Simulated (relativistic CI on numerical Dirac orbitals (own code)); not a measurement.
Sensitivity of the levels of Rg⁷⁸⁺ to α and to the nuclear radius

Method of calculation: Dirac-Coulomb-Breit CI, KLI orbitals optimised for each configuration, derivatives by finite differences, unscaled Slater integrals, QED left out (own radial code, finite nucleus).

CI space (outside the closed core [Ar] 3d10): 4s2.4p3, 4s2.4p2.4d, 4s.4p4, 4s2.4p.4d2, 4s2.4p2.4f, 4p5, 4s.4p3.4d, 4s2.4p.4f2. Levels of other configurations are missing.

With x = (α/α₀)² − 1 an excitation energy changes as ω = ω₀ + qx; K = 2q/ω₀ is the relative enhancement. Terms are leading LS components, so labels can repeat. The field-shift factor is F = δν/δ⟨r²⟩ for the transition from the lowest level.

Lowest level 4s2.4p3 2P°_3/2.

| Level | ω₀ (cm⁻¹) | q (cm⁻¹) | K | F (GHz/fm²) |
| --- | --- | --- | --- | --- |
| 4s2.4p2.4d 2D_3/2 | 2404855 | 216600 | 0.18 | 501 |
| 4s2.4p2.4d 2D_5/2 | 3831273 | 1.62e+06 | 0.845 | 825 |
| 4s2.4p2.4f 2F°_5/2 | 6361575 | 1.651e+06 | 0.519 | 1170 |
| 4s2.4p2.4f 2F°_7/2 | 6817516 | 2.03e+06 | 0.595 | 1410 |
| 4s2.4p3 4S°_3/2 | 7168693 | 1.251e+07 | 3.49 | -22900 |
| 4s2.4p3 2D°_5/2 | 7241053 | 1.245e+07 | 3.44 | -22800 |
| 4s2.4p3 2P°_1/2 | 7341028 | 1.249e+07 | 3.4 | -22800 |
| 4s.4p4 4P_5/2 | 8931852 | 1.287e+07 | 2.88 | -102000 |
| 4s.4p4 2S_1/2 | 9163011 | 1.287e+07 | 2.81 | -98800 |
| 4s.4p4 2P_3/2 | 9171191 | 1.282e+07 | 2.8 | -93500 |
| 4s2.4p2.4d 4F_5/2 | 9558318 | 1.271e+07 | 2.66 | -22500 |
| 4s2.4p2.4d 4D_1/2 | 9574702 | 1.272e+07 | 2.66 | -22700 |
| 4s2.4p2.4d 4F_3/2 | 9577071 | 1.272e+07 | 2.66 | -23900 |

At this charge energies of transitions that change n are usually good to better than 1 %, and those within a shell (Δn = 0) to a few per cent.
